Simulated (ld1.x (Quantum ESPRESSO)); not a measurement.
# Pseudopotential generation for tungsten: RRKJ, PBE, scalar-relativistic.

```json
{"Element": "tungsten", "Generator": "ld1.x (Quantum ESPRESSO) 7.5", "Type": "norm-conserving RRKJ (Kleinman–Bylander form)", "Functional": "PBE", "Relativity": "scalar-relativistic", "Frozen core": "[Kr] 4d10 4f14", "Valence charge": "14", "Reference configuration": "5s2 5p6 5d4 6s1 6p0 (charge +1)", "Partial waves": "5s (bound): rc 1.10 bohr; 5d (bound): rc 2.10 bohr; 5p (bound): rc 1.60 bohr", "Local potential": "the p channel", "Core correction": "a·sin(br)/r model core inside 1.05 bohr", "rho0": "0.02"}
```

Occupied shells without a wave of their own: 6s. They enter only through the test configuration that unscreens the potential, and ld1.x also counts them in the model core charge.

All-electron outer shells of the reference configuration (PBE, scalar-relativistic, ld1.x):

```tsv
shell	level (eV)	outermost node (bohr)	outermost maximum (bohr)
5s	-86.56	0.53	0.96
5p	-50.72	0.57	1.09
4f	-40.69	–	0.43
6s	-12.18	1.28	2.58
5d	-11.73	0.63	1.49
6p	-6.81	1.52	3.35
```

**Question.** Does the generator finish with these settings?

**Answer.** No. ld1.x (Quantum ESPRESSO) 7.5 stopped with "run_pseudo: Errors in PS-KS equation": the pseudo-atom solver did not find the valence states with the expected number of nodes, which is the usual sign of a ghost state. Before that it printed "Warning: n=2, l=0 expected 1 nodes, found 2".

Time and hardware: the calculation behind this lasted 0.96 s of wall time on one thread (processor not recorded).
